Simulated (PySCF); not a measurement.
CH3, charge +1, singlet, at a GFN2-xTB geometry (a state made from the parent by changing its charge). Base run: BLYP/def2-TZVP (PySCF).

Geometry (Å):
```xyz
4

C      0.0000     0.0000     0.0000
H      1.0801    -0.2216     0.0016
H     -0.7320    -0.8246    -0.0038
H     -0.3482     1.0462     0.0022
```
Charge +1, spin multiplicity 1.
All else is at PySCF's defaults.

The base run was repeated with changes; each row names its change, and settings that it needs were set with it.

```tsv
change	E (Eh)	HOMO (eV)	HOMO-LUMO gap (eV)	core-seconds (rough)
base	-39.46797	-19.84	5.55	1
functional = b97m_v	-39.48657	-20.39	6.53	20
functional = wb97m_v	-39.46113	-23.96	13.59	20
functional = hf	-39.24662	-25.69	18.00	0.5
functional = camb3lyp	-39.46261	-23.10	11.53	2
functional = pbe0	-39.43323	-21.55	8.67	1
functional = b3lyp5	-39.46565	-21.23	8.09	1
functional = wb97x	-39.47967	-24.18	14.10	2
functional = b3lyp; dispersion = d3bjm	-39.49641	-21.32	8.10	1
functional = b3lyp	-39.49470	-21.32	8.10	1
functional = o3lyp	-39.47822	-20.70	7.11	2
functional = mn12l	-39.43849	-20.33	7.20	2
functional = m062x	-39.46613	-23.05	11.63	2
```

Absolute energies of different levels of theory aren't comparable as measures of quality.
